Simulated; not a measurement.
The gradient vanishes at this geometry of C2H5AlO (drawn as C=[CH][AlH][OH]) (point group Cs).

```xyz
9

C     -1.3607    -0.7020     0.1372
C     -0.6417     0.2765     0.6916
Al     1.1346     0.7694     0.0759
O      1.8616    -0.0438    -1.2243
H     -0.9912    -1.2886    -0.7018
H     -2.3555    -0.9755     0.4847
H     -1.1073     0.8011     1.5276
H      1.9942     1.9238     0.7237
H      1.4659    -0.7611    -1.7148
```
Charge 0, spin multiplicity 1.

Is this stationary point a minimum or a saddle point for PBE0/def2-TZVP, restricted as run? Give the evidence from the Hessian.

Minimum. Harmonic wavenumbers (cm⁻¹): 65, 131, 328, 331, 388, 548, 582, 594, 700, 861, 1006, 1009 (the lowest ones). Another start of this set ends 1.25 kcal/mol lower at this level (same bonds; that end against this one: another conformation, C–C–Al–O torsions 180° against 0°; Cs). The multiplicity was held at 1; other spin states were not compared, and one may lie lower.
